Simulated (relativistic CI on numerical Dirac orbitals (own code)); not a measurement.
One change at a time: Bh⁹⁵⁺

Base calculation: Dirac-Coulomb-Breit CI, orbitals from a KLI potential per configuration, model QED, unscaled Slater integrals.

CI space (outside the closed core [Ne]): 3s², 3s3p, 3p², 3s3d, 3d², 3p3d, 3p4s, 3s4s, 3d4s, 3s4p, 3s4d, 3s4f, 3s5s, 3s5p, 4s², 3s5d, 3s5f, 3s5g, 3s6s, 3s6p, 3s6d. Levels of other configurations are missing.

The lowest level and the first level of each name with at least 55 % of one term (blank where a level has no safe partner in the second run):

| Level | Base (eV) | Shift (eV) |
| --- | --- | --- |
| 3s² ¹S0 | 0.00 | 0.00 |
| 3s3p ³P°0 | 259.13 | +0.31 |
| 3s3p ³P°1 | 286.60 | +0.30 |
| 3p² ³P0 | 612.34 | +0.64 |
| 3s3p ³P°2 | 2621.67 | +0.30 |
| 3s3p ¹P°1 | 2681.32 | +0.30 |
| 3p² ³P1 | 2948.05 | +0.57 |
| 3s3d ³D1 | 2961.91 | -0.47 |
| 3p3d ³F°2 | 3236.07 | -0.14 |
| 3s3d ³D3 | 3411.08 | -0.50 |
| 3s3d ¹D2 | 3438.39 | -0.49 |
| 3p² ³P2 | 5321.02 | +0.55 |
| 3p² ¹S0 | 5353.54 | +0.56 |
| 3p3d ³P°1 | 5641.41 | -0.18 |
| 3p3d ³P°0 | 5641.96 | -0.17 |
| 3d² ³F2 | 5947.52 | -0.80 |
| 3d² ³P0 | 5992.93 | -0.77 |
| 3p3d ³F°4 | 6056.94 | -0.20 |
| 3p3d ³D°3 | 6102.15 | -0.21 |
| 3p3d ¹P°1 | 6123.40 | -0.20 |
| 3d² ³F3 | 6390.85 | -0.84 |
| 3d² ¹G4 | 6413.06 | -0.84 |

At this charge energies of transitions that change n are usually good to better than 1 %, and those within a shell (Δn = 0) to a few per cent.

Task: One thing was changed in a second run, which moved the levels as shown. Which?
A. Breit term removed
B. configuration mixing switched off
C. QED terms removed
D. one mean potential for all configurations
E. valence Slater integrals scaled by 0.9

Result: D. One mean potential for all configurations. One potential for all configurations removes the relaxation of the orbitals, which moves whole configurations and changes the integrals a little.

LS names give the leading component of a level, which can be under half, so a name can repeat, a term be missing and a line seem to break the LS rules.

Of two timed runs behind this, the shorter took 0.73 s of wall time and the longer 0.95 s, on one thread (processor not recorded).
